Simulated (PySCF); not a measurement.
ClFH5NSi2, SMILES N[SiH2][Si@H](F)Cl. Atoms are numbered in the order given.

```xyz
10

N     -2.7374     0.6151     0.8395
Si    -1.5501    -0.4473     0.1592
Si     0.6751     0.2923     0.3030
F      0.8067     1.7293    -0.4541
Cl     1.8880    -1.0587    -0.6909
H     -2.8228     0.6921     1.8469
H     -2.9163     1.5090     0.3950
H     -1.8303    -0.6289    -1.2967
H     -1.6191    -1.7593     0.8713
H      1.2443     0.4849     1.6677
```
Charge 0, spin multiplicity 1.

The structure is a stationary point at PBE0-D3(BJ)/def2-SVP. The structure was generated by enumeration; whether it is a known compound was not checked. The values are those of a single conformer.

These are PySCF with B3LYP/def2-TZVP values and carry that method's errors.

ESP charges are fitted to the potential on shells at 1.4 to 2.0 van der Waals radii. Atomic charges (e):

| atom | meta-Löwdin | ESP fit | IAO | Löwdin |
|---|---|---|---|---|
| N1 | -0.73 | -0.95 | -0.86 | -0.28 |
| Si2 | 0.53 | 0.52 | 0.65 | 0.09 |
| Si3 | 0.84 | 0.18 | 0.94 | -0.20 |
| F4 | -0.51 | -0.19 | -0.54 | -0.03 |
| Cl5 | -0.30 | -0.14 | -0.33 | 0.21 |
| H6 | 0.24 | 0.38 | 0.27 | 0.16 |
| H7 | 0.24 | 0.38 | 0.27 | 0.16 |
| H8 | -0.09 | -0.08 | -0.12 | -0.03 |
| H9 | -0.10 | -0.10 | -0.13 | -0.03 |
| H10 | -0.11 | -0.01 | -0.15 | -0.05 |

Q: Give the Mayer and Wiberg (Löwdin basis) orders of the bonds. (An estimate is asked for; the answer gives what the named calculation found.)

A: 
```
bond     Mayer  Wiberg
-------  -----  ------
N1–Si2    1.10    1.55
Si2–Si3   0.89    1.07
Si3–F4    1.05    1.69
Si3–Cl5   1.13    1.83
N1–H6     0.92    0.96
N1–H7     0.92    0.96
Si2–H8    0.94    0.92
Si2–H9    0.93    0.92
Si3–H10   0.91    0.93
```
